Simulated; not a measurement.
Program: an electronic-structure code. Geometries: PBE0-D4/def2-TZVP. ΔE: electronic, gas phase. CCSD(T)/CBS is the MP2 limit (def2-TZVPP, def2-QZVPP) plus CCSD(T) − MP2 in def2-TZVPP, frozen cores. This one scheme is used for every species. DFT in def2-TZVPP. Each species was taken in one conformer, which may not be the lowest.

Reaction (formal exchange of groups at a B–S bond): `C#CSB[SiH2]C` + `O=CO` → `C[SiH2]BO` + `C#CSC=O`

CCSD(T)/CBS gives -32.9 kJ/mol.

Another level gave -23.9 kJ/mol. Which?
A. CAM-B3LYP/def2-TZVPP
B. CCSD/def2-TZVPP
C. r2SCAN/def2-TZVPP
D. PBE0-D4/def2-TZVPP

C. r2SCAN -23.9, PBE0-D4 -14.2, CCSD/def2-TZVPP -43.2, CAM-B3LYP -57.3 kJ/mol.

What do rigid-rotor, harmonic-oscillator terms from PBE0-D4/def2-TZVP frequencies (298.15 K, 1 bar) make of the CCSD(T)/CBS value? (An estimate is asked.)

The calculation gave: ΔZPE = -3.7 kJ/mol, ΔH = -35.5 kJ/mol, ΔS = 20 J/(mol·K), ΔG = -41.4 kJ/mol. Modes under 50 cm⁻¹ make the entropy rough.

Largest T1 diagnostic among the species: 0.017.

Leaving LDA and LC-ωPBE aside and taking each functional with its dispersion term where it has one, the values, not all of them listed here, spread over 41.1 kJ/mol, from BLYP-D4 to PBE-QIDH. LDA lies +28.3 kJ/mol from PBE without D4. In def2-TZVPP, CCSD(T) changes the Hartree–Fock value by +61.4 kJ/mol (the triples alone add +12.0 kJ/mol) and MP2 changes it by +83.4 kJ/mol.

CCSD(T)/CBS has its own doubt, a few kJ/mol and more with outer-core shells, so smaller differences from it don't rank the levels.

Wall times of runs on species here (5 to 13 atoms): BLYP-D4/def2-TZVPP single point (4 runs), 1.2 to 3.8 s each on 2 to 4 threads; CCSD(T)/def2-QZVPP single point, 8 min on 2 threads. They ran on various AMD EPYC and Arm Neoverse processors (where recorded). Some hosts were shared with other jobs. The program was a development build.
